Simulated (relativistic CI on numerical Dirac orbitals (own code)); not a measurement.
# Mc⁵¹⁺: sensitivity of the levels to the model

Base calculation: Dirac-Coulomb-Breit CI, KLI orbitals optimised for each configuration, model QED, unscaled Slater integrals.

Configurations in the expansion (outside the closed core [Kr] 4d10): 4f14 5s2 5p2, 4f14 5s2 5p 5d, 4f14 5s 5p3, 4f14 5s2 5d2, 4f14 5p4, 4f14 5s2 5p 5f, 4f14 5s 5p2 5d, 4f14 5s2 5p 5g, 4f14 5s2 5f2, 4f14 5s 5p2 5f, 4f14 5p2 5d2, 4f12 5s2 5p4, 4f14 5s2 5d 5f, 4f14 5s 5p2 5g, 4f14 5s2 5p 6s, 4f14 5s2 5g2. Levels of other configurations are missing.

The lowest level and the first level of each name with at least 55 % of one term (blank where a level has no safe partner in the second run):

| Level | Base (eV) | Shift (eV) |
| --- | --- | --- |
| 4f14 5s2 5p2 3P_0 | 0.000 | 0.000 |
| 4f14 5s2 5p2 3P_1 | 321.315 | +0.274 |
| 4f14 5s2 5p2 1D_2 | 324.941 | +0.524 |
| 4f14 5s2 5p 5d 3F°_2 | 501.757 | -0.451 |
| 4f14 5s2 5p2 3P_2 | 649.354 | +1.554 |
| 4f14 5s2 5p2 1S_0 | 657.992 | +1.950 |
| 4f14 5s 5p3 3D°_3 | 766.504 | -0.802 |
| 4f14 5s 5p3 3P°_0 | 771.420 | -0.965 |
| 4f14 5s 5p3 1D°_2 | 780.306 | -0.823 |
| 4f14 5s2 5p 5f 3G_3 | 781.059 |  |
| 4f14 5s2 5p 5d 3P°_0 | 839.312 | -0.135 |
| 4f14 5s2 5p 5d 3P°_1 | 839.861 | -0.111 |
| 4f14 5s2 5p 5d 3F°_4 | 881.440 | -0.390 |
| 4f14 5p4 3P_2 | 898.370 |  |

At this charge energies of transitions that change n are usually good to better than 1 %, and those within a shell (Δn = 0) to a few per cent.

Q: One thing was changed in a second run, which moved the levels as shown. Which?
A. only the first 3 configurations
B. Breit term removed
C. QED terms removed

A: A. Only the first 3 configurations. With fewer configurations the levels that remain lose their mixing partners.

LS names give the leading component of a level, which can be under half, so a name can repeat, a term be missing and a line seem to break the LS rules.

Of two timed runs behind this, the shorter needed 0.31 s of wall time and the longer 2 s, on one thread (processor not recorded).
